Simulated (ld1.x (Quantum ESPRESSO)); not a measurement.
**Pseudopotential generation for Tc: ultrasoft, PBE, scalar-relativistic.**

ld1.x (Quantum ESPRESSO) 7.5 input, shortened:

```
&input
   title='Tc', zed=43., rel=1, dft='PBE', iswitch=3,
   config='[Kr] 4d5 5s2 5p0'
 /
 &inputp
   pseudotype=3, tm=.true., lloc=-1, rcloc=2.75,
   nlcc=.true., new_core_ps=.true.,
   which_augfun='PSQ', rmatch_augfun=1.20
 /
6
5S  1  0   2.00   0.00  2.35  3.20  0.0
5S  1  0   0.00   4.15  2.35  3.20  0.0
5P  2  1   0.00   0.00  2.90  3.50  0.0
5P  2  1   0.00   0.35  2.90  3.50  0.0
4D  3  2   5.00   0.00  1.30  1.40  0.0
4D  3  2   0.00   0.65  1.30  1.40  0.0
 &test
   configts(1)='4d5 5s2 5p0'
 /
```

Q: Is a potential produced?

A: No. ld1.x (Quantum ESPRESSO) 7.5 stopped with "chargeps: negative rho": the spherical valence density built from the smooth waves and the augmentation charge turned negative at some radius.

Run time: the calculation behind this lasted 0.12 s of wall time on one thread (processor not recorded).
